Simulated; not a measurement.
## A basis-limit estimate, worked out

An elementary step of CH5AlClNO, singlet (CH₅AlClNO ([CH3][NH][Al]([OH])[Cl]) → CH₅N ([CH3][NH2]) + AlClO (still joined by a long Al–N bond); Al–N, O–H broken or loosened, N–H formed or tightened). “Start” and “end” are the PBE0-D4/def2-TZVP structures reached by relaxing down either side of its saddle point, with the molecules still in contact.

Program: an electronic-structure code. Basis: def2-TZVPP and def2-QZVPP. Cores are frozen in the correlated methods.

Energies in eV:

| quantity | end | start |
| --- | --- | --- |
| Hartree–Fock, triple zeta (X = 3) | -23719.95418 | -23722.23009 |
| Hartree–Fock, quadruple zeta (X = 4) | -23720.72767 | -23723.00893 |
| MP2 correlation, X = 3 | -24.73605 | -24.20930 |
| MP2 correlation, X = 4 | -26.70403 | -26.17513 |
| CCSD(T) correlation, X = 3 | -26.67887 | -26.21771 |

(1) Work out the step energy at the basis limit: extrapolate Hartree–Fock as E(X) = E∞ + A exp(−7.88 √X) and the MP2 correlation as E(X) = E∞ + B X^−2.97 (the exponents that Neese and Valeev fitted for def2-TZVPP and QZVPP), then add CCSD(T) − MP2 in triple zeta.

T1 diagnostic: at most 0.019.

Answers

(1) Each step is linear, so take the differences first (end − start): Hartree–Fock 2.27591 (X = 3) and 2.28126 (X = 4); MP2 correlation -0.52675 and -0.52890; CCSD(T) correlation -0.46116.
Two points give E∞ = E(4) + w [E(4) − E(3)], with w = 1/(exp(7.88 (2 − √3)) − 1) = 0.1377 for Hartree–Fock and w = 1/((4/3)^2.97 − 1) = 0.7407 for the correlation.
Hartree–Fock: 2.28126 + 0.1377 × 0.00535 = 2.2820 eV.
MP2 correlation: -0.52890 + 0.7407 × (-0.00215) = -0.5305 eV.
CCSD(T) − MP2: -0.46116 − (-0.52675) = 0.0656 eV.
Sum: 2.2820 + (-0.5305) + 0.0656 = 1.8171 eV, or 41.90 kcal/mol. Plain CCSD(T) in triple zeta gives 1.8148 eV, so the larger basis shifts the result by 0.0023 eV.

Labels in which every atom is bracketed show which atoms are joined, not bond orders.

For scale, one of the runs: CCSD(T)/def2-TZVPP, 247 basis functions, launched by `dft run in.yaml --threads 4 --pin off --events-out ev --progress --plain --max-ram 9574MiB`. The run took 4.3 min on 4 CPU threads of an AMD EPYC (shared host), with 5 GiB of host memory at its peak.
